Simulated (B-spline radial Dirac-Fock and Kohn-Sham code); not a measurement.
Core and valence levels of Ds¹⁰⁵⁺

System: darmstadtium as Ds¹⁰⁵⁺, 1s2 2s2 2p1 (predicted ground configuration); nuclear rms radius 6.0522 fm (A = 282).

The computed values come from a radial B-spline solver: ΔSCF Dirac-Fock with Breit, self-energy and vacuum polarisation, finite nucleus, configuration average. Electron correlation is not included. Energies are counted from the vacuum level.

All terms are in eV, carry their sign (relaxation lowers the binding energy) and add up to the binding energy; ⟨r⟩ is the mean radius of the orbital in the initial state.

| subshell | −ε (Koopmans) | relaxation | Gaunt | retardation | QED | binding energy | ⟨r⟩ (bohr) |
| --- | --- | --- | --- | --- | --- | --- | --- |
| 1s | 199646.4 | -14.17 | -743.17 | 21.16 | -501.85 | 198408.4 | 0.010 |
| 2s | 51221.7 | -1.20 | -101.52 | 8.71 | -100.93 | 51026.8 | 0.041 |
| 2p | 43848.8 | -1.01 | -103.36 | 26.48 | -19.46 | 43751.5 | 0.044 |

For the deepest level, K (1s), the Breit terms make up -0.364 % of the binding energy, QED -0.253 % and orbital relaxation -0.007 %.

Going to the tabulated ground configuration of the next ion removes an electron from L2,3 (2p), computed at 43751.5 eV. NIST lists 50700 ± 600 eV as the ionisation energy of this species (theoretical), +6948.53 eV from the computed value. Where a p, d or f shell is open in either ion the computed value averages over both j values and all terms, while the table refers to the lowest levels; that difference holds spin-orbit splitting (largest in heavy or highly charged ions), term energies where several electrons share open shells, and correlation, and it can reach 10 % or more.
